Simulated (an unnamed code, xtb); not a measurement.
One start relaxed at several levels (xtb for GFN2-xTB, else the unnamed code in def2-TZVP; the unnamed code runs restricted): ClH5O2Si2 (intended: SMILES O[Si](O)([SiH3])Cl), flat 2D drawing with 0.05 A of noise.

```xyz
10

O      1.8022     0.0868    -0.9222
Si    -0.1210     0.3984    -0.4299
O     -1.8376     0.7575     0.1599
Si     0.0488    -1.1192     0.9094
Cl    -0.0861     1.9185    -1.7296
H      2.1741     0.6104    -1.5860
H     -2.3710     1.5156    -0.3573
H     -1.3181    -0.8158     1.3336
H      1.4903    -1.2280     0.5756
H      0.2185    -2.1241     2.0466
```
Charge 0, spin multiplicity 1.

Saddle points are followed down their imaginary modes. Bonds are judged by distance (1.2 times the sum of covalent radii, 1.32 for bridging hydrogen, 1.5 where pieces are held stiffly; atoms across a flat four-ring of two O, N, S or halogen bridges, and doubly bridged s-block atoms, are not joined).

```
level                                                       first stationary point  lowering from it (kcal/mol)  final structure  point group  Cl–Si bonds (Å)  O–Si bonds (Å)  Si–Si bonds (Å)  lowest mode (cm⁻¹)  rough cost (core-s, shared machine)
--------  ------------------------------------------------------------------------  ---------------------------  ---------------  -----------  ---------------  --------------  ---------------  ------------------  -----------------------------------
GFN2-xTB  saddle of order 1 or more (23i, 17i cm⁻¹; values under 20i may be noise)                          0.8       same bonds           C1            2.054  1.616 to 1.633            2.293                  19                                    -
PBE                                                                        minimum                          0.0       same bonds           C1            2.093  1.646 to 1.658            2.343                  94                                  300
PBE0                                                                           [?]                          [?]       same bonds           C1              [?]             [?]              [?]                  97                                 1000
```

Estimate the withheld PBE0 entries.


- PBE0, first stationary point: first-order saddle, 120i cm⁻¹
- PBE0, lowering from it (kcal/mol): 0.5
- PBE0, Cl–Si bonds (Å): 2.074
- PBE0, O–Si bonds (Å): 1.627 to 1.638
- PBE0, Si–Si bonds (Å): 2.333
